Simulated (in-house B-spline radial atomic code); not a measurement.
Results of a calculation; reference values are marked as such.
## C6 from the polarisability at imaginary frequency: the polonium ion Po⁴⁺

LDA exchange-only linear response of the closed shell [Xe] 4f14 5d10 6s2, from a B-spline radial code for spherical atoms; scalar-relativistic (spin-free one-electron X2C), finite nucleus, no spin-orbit coupling; shells from n = 4 respond.

The dispersion coefficient of two like species is C6 = (3/π) ∫ α(iu)² du from 0 to ∞.

| u (hartree) | α(iu) (bohr³) |
| --- | --- |
| 0 | 7.302 |
| 0.335 | 6.158 |
| 0.783 | 4.106 |
| 1.34 | 2.744 |
| 2.24 | 1.693 |
| 3.35 | 1.063 |
| 5.03 | 0.6165 |
| 7.83 | 0.3226 |
| 11.2 | 0.1883 |
| 16.8 | 0.1019 |
| 28 | 0.04612 |
| 55.9 | 0.01465 |

Problem. Fit one oscillator, α(iu) = α(0)/(1 + u²/ω²), through u = 2.24 and estimate C6.

Solution. From α(0)/α(iu) − 1 = 7.302/1.693 − 1 = 3.3131, ω = u/√3.3131 = 1.2306 hartree (33.5 eV). London's formula gives C6 = (3/4) α(0)² ω = 0.75 × 7.302² × 1.2306 = 49.21 hartree·bohr⁶, and the oscillator holds f = α(0) ω² = 11.06 electrons, of a sum of oscillator strengths of 59.3.

Problem. How does that compare with the full integral?

Solution. The program's quadrature over all excitations gives C6 = 40.31, so the single oscillator is off by +22.1 %. At the last point the fit gives α = 0.00354 against 0.0146: higher excitations, and deeper shells where there are any, keep the true curve higher at large u.

The run behind this took 2.8 s of wall time on one thread of Intel Xeon Platinum 8488C (Sapphire Rapids). The host was shared, so the time is rough.
